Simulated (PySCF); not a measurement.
Ranking problems on computed properties.

Species are written as SMILES; each is one conformer at its optimised geometry, gas phase, non-relativistic unless stated; the electronic structure was computed with PySCF and density fitting.

The conformers computed, where there is a choice (atom-mapped SMILES and torsion angles):
- `[cH:1]1[cH:2][s:3][c:4]([C@H:5]2[CH2:6][SiH2:7]2)[cH:8]1`: S3–C4–C5–C6 -26°
- `[NH2:1][C:2](=[O:3])[SiH2:4][NH:5][SiH3:6]`: N1–C2–Si4–N5 180°, C2–Si4–N5–Si6 180°, H–N1–C2–O3 0°, H–N1–C2–O3 180°
- `[Cl:1]/[CH:2]=[CH:3]/[O:4][Si@H:5]([Cl:6])[CH2:7][Cl:8]`: C2–C3–O4–Si5 -3°, C3–O4–Si5–Cl6 56°, O4–Si5–C7–Cl8 -58°
- `[O:1]=[C:2]=[C:3]([Cl:4])[CH2:5][F:6]`: C2–C3–C5–F6 -82°
- `[CH2:1]=[CH:2][Si@@H:3]([F:4])[N:5]=[CH2:6]`: C1–C2–Si3–F4 40°, C2–Si3–N5–C6 113°

Task: Rank by HOMO–LUMO gap, lowest first (PBE0/def2-SVPD at GFN2-xTB geometries).
A. `NC(=O)[SiH2]N[SiH3]`
B. `Cc1cn(C)c[n+]1C`
C. `N#Cc1cccnc1`
D. `Cl/C=C/O[Si@H](Cl)CCl`
E. `[SiH2]1C[C@@H]1c1sccc1`
F. `O=C=C(Cl)CF`

Result: F (4.88 eV), E (5.32 eV), C (6.08 eV), D (6.72 eV), B (6.85 eV), A (6.97 eV).

Task: Give the two extremes of that set in kcal/mol.

Result: `O=C=C(Cl)CF`: 113 kcal/mol; `NC(=O)[SiH2]N[SiH3]`: 161 kcal/mol.

Task: Rank by lowest singlet excitation, lowest first (TDDFT PBE0/def2-SVPD at GFN2-xTB geometries).
A. `c1csc([C@H]2C[SiH2]2)c1`
B. `C([Si@H](O/C=C/Cl)Cl)Cl`
C. `O=C=C(Cl)CF`
D. `NC(=O)[SiH2]N[SiH3]`

Result: C (2.93 eV), A (4.60 eV), D (4.93 eV), B (5.91 eV).

Task: Give the two extremes of that set as wavelengths.

Result: `O=C=C(Cl)CF`: 424 nm; `Cl/C=C/O[Si@H](Cl)CCl`: 210 nm.

Task: Rank by lowest triplet excitation (Tamm–Dancoff), lowest first (TDA PBE0/def2-SVPD at GFN2-xTB geometries).
A. `NC(=O)[SiH2]N[SiH3]`
B. `c1ccc([C@H]2C[SiH2]2)s1`
C. `C([Si@H](O/C=C/Cl)Cl)Cl`
D. `N#CC1=CC=CN=C1`

Result: B (3.26 eV), D (3.83 eV), C (3.98 eV), A (4.27 eV).

Task: Give the two extremes of that set in kJ/mol.

Result: `c1csc([C@H]2C[SiH2]2)c1`: 315 kJ/mol; `NC(=O)[SiH2]N[SiH3]`: 412 kJ/mol.

Task: Rank by dipole moment, highest first (PBE0/def2-SVPD at GFN2-xTB geometries).
A. `F[Si@H](C=C)N=C`
B. `O=C=C(Cl)CF`
C. `n1cc(C#N)ccc1`
D. `Cl/C=C/O[Si@H](Cl)CCl`
E. `c1csc([C@H]2C[SiH2]2)c1`
F. `NC(=O)[SiH2]N[SiH3]`

Result: C (3.97 D), F (2.97 D), A (2.76 D), B (1.72 D), D (1.52 D), E (1.01 D).

Task: Give the two extremes of that set in atomic units.

Result: `c1csc([C@H]2C[SiH2]2)c1`: 0.40 au; `N#Cc1cccnc1`: 1.56 au.

Task: Rank by HOMO energy, highest first (PBE0/def2-SVPD at GFN2-xTB geometries).
A. `Cl/C=C/O[Si@H](Cl)CCl`
B. `[C@@H]1(C[SiH2]1)c1sccc1`
C. `N#Cc1cccnc1`
D. `Cc1cn(C)c[n+]1C`
E. `O=C=C(Cl)CF`

Result: B (-5.89 eV), A (-7.14 eV), E (-7.36 eV), C (-8.11 eV), D (-11.71 eV).

Task: Give the two extremes of that set in hartree.

Result: `Cc1cn(C)c[n+]1C`: -0.430 Eh; `c1csc([C@H]2C[SiH2]2)c1`: -0.216 Eh.

Task: Rank by electronic spatial extent ⟨r²⟩ about the centre of nuclear charge, lowest first (PBE0/def2-SVPD at GFN2-xTB geometries).
A. `Cc1cn(C)c[n+]1C`
B. `NC(=O)[SiH2]N[SiH3]`
C. `N#Cc1cccnc1`
D. `C=C[Si@@H](F)N=C`
E. `O=C=C(Cl)CF`
F. `c1csc([C@H]2C[SiH2]2)c1`

Result: E (739 bohr²), D (810 bohr²), C (877 bohr²), A (1007 bohr²), B (1271 bohr²), F (1398 bohr²).

Cost: 7 timed runs behind this (TDDFT PBE0/def2-SVPD; inputs of 8 to 19 atoms) took 9.4 to 87 s of wall time each (median 46 s), on one thread of various Arm Neoverse and Intel Xeon processors (where recorded). Some hosts were shared with other jobs.
